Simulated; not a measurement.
**Abstraction of Cl: C2H2Cl2Si + In(CH3)Cl → C2H2ClSi + In(CH3)Cl2**

Species: C2H2Cl2Si `C#C[SiH](Cl)Cl`, singlet; In(CH3)Cl, doublet; C2H2ClSi `C#C[SiH]Cl`, doublet; In(CH3)Cl2, singlet. A radical takes Cl: the energy is the difference in strength between the Si–Cl bond broken and the In–Cl bond made.

Shapes, held fixed at every level: PBE0-D4/def2-TZVP. Programs: an electronic-structure code. Electronic energies: no zero-point or thermal term.

| level | kind | ΔE (kJ/mol) | less CCSD(T)/def2-TZVPP | core time (sum over the molecules) |
| --- | --- | --- | --- | --- |
| MP2/def2-TZVPP | perturbation theory | +89.1 | +14.6 | – |
| B3LYP-D4/def2-TZVPP | global hybrid | +81.8 | +7.3 | 76 s |
| r2SCAN0-D4/def2-TZVPP | global hybrid | +71.8 | -2.7 | 1.7 min |
| wB97M-V/def2-TZVPP | range-separated hybrid | +80.9 | +6.4 | 3.2 min |
| wB97X-V/def2-TZVPP | range-separated hybrid | +71.9 | -2.6 | 2.3 min |
| CCSD(T)/def2-SVP | coupled cluster or CI | +62.5 | -12.0 | 60 s |
| CCSD(T)/def2-TZVPP | coupled cluster or CI | +74.5 | 0.0 | 26 min |

The highest level, CCSD(T)/def2-TZVPP, gives ΔE = +74.5 kJ/mol; the levels span +62.5 to +89.1. The column of differences is taken from that level and isn't an error. No measured value is set beside it here. Spin contamination: C2H2ClSi (⟨S²⟩ up to 0.83). Open shells run unrestricted. For atoms past krypton def2 sets carry core potentials with scalar relativity. Outer-core shells of In are correlated in most correlated rows, in sets that cover them unevenly. Core time is wall time times threads, on shared x86 and Arm servers, and rough.

Timing: 27 timed runs behind this (inputs of 6 to 7 atoms) needed 3.3 s to 4.8 min of wall time each (median 14 s), on 2 to 4 threads of Arm Neoverse V1 (where recorded). Of these: CCSD(T)/def2-SVP single point (4 runs), 3.3 to 9.5 s each; CCSD(T)/def2-TZVPP single point (4 runs), 1.7 to 3.6 min each. Each time covers all that its run computed. Some hosts were shared, and the program was a development build.
